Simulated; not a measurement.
Reactions of `[SiH3]B1OCO1`.

Gas-phase electronic energies from the program, PBE0-D4/def2-TZVP geometries. CBS: MP2 limit from def2 TZ/QZ plus the TZ coupled-cluster correction, frozen cores. DFT in def2-TZVPP. def2 core potentials past Kr. For Cd, Ge outer-core shells are correlated without core-valence functions, which leaves a few kJ/mol of doubt a bond. Scalar relativity is left out up to krypton. Each species was taken in one conformer, which may not be the lowest.

```json
{"reaction": "`[SiH3]B1OCO1` + `[NH2][GeH3]` → `[SiH3][NH][GeH3]` + `B1OCO1`", "CCSD(T)/CBS(def2) (kJ/mol)": "?"}
{"reaction": "`[SiH3]B1OCO1` + `CC1N[SiH2]1` → `CC1[SiH2]N1[SiH3]` + `B1OCO1`", "CCSD(T)/CBS(def2) (kJ/mol)": "-85"}
{"reaction": "`[SiH3]B1OCO1` + `[OH][Cd][O][SiH3]` → `[SiH3][O][Cd][O][SiH3]` + `B1OCO1`", "CCSD(T)/CBS(def2) (kJ/mol)": "-122"}
{"reaction": "`[SiH3]B1OCO1` + `N[SiH](N)Cl` → `N[SiH](Cl)N[SiH3]` + `B1OCO1`", "CCSD(T)/CBS(def2) (kJ/mol)": "-71"}
{"reaction": "`[SiH3]B1OCO1` + `N[Si](N)(O)O` → `N[Si](N)(O)O[SiH3]` + `B1OCO1`", "CCSD(T)/CBS(def2) (kJ/mol)": "?"}
{"reaction": "`[SiH3]B1OCO1` + `NC(O)(O)F` → `NC(O)(F)O[SiH3]` + `B1OCO1`", "CCSD(T)/CBS(def2) (kJ/mol)": "-99"}
```

(1) Fill in the missing values. (An estimate is asked.)

Largest T1 diagnostic: 0.016, for `[OH][Cd][O][SiH3]`.

## Answers

(1) Computed: `[SiH3]B1OCO1` + `[NH2][GeH3]` → `[SiH3][NH][GeH3]` + `B1OCO1`: -73.1 kJ/mol; `[SiH3]B1OCO1` + `N[Si](N)(O)O` → `N[Si](N)(O)O[SiH3]` + `B1OCO1`: -123.8 kJ/mol.

Wall times of runs on species here (7 to 14 atoms): PBE0-D4/def2-TZVPP single point (14 runs), 1.4 to 5.5 s each on 2 to 4 threads, plus one NVIDIA H100 GPU for 2 of the runs; PBE0-D4/def2-TZVP vibrational analysis (9 runs), 21 s to 3.3 min each on 2 to 4 threads, plus one NVIDIA H100 GPU for one of the runs. They ran on various AMD EPYC and Arm Neoverse processors (where recorded). Some hosts and some GPUs were shared, so the times are rough. The program was a development build.
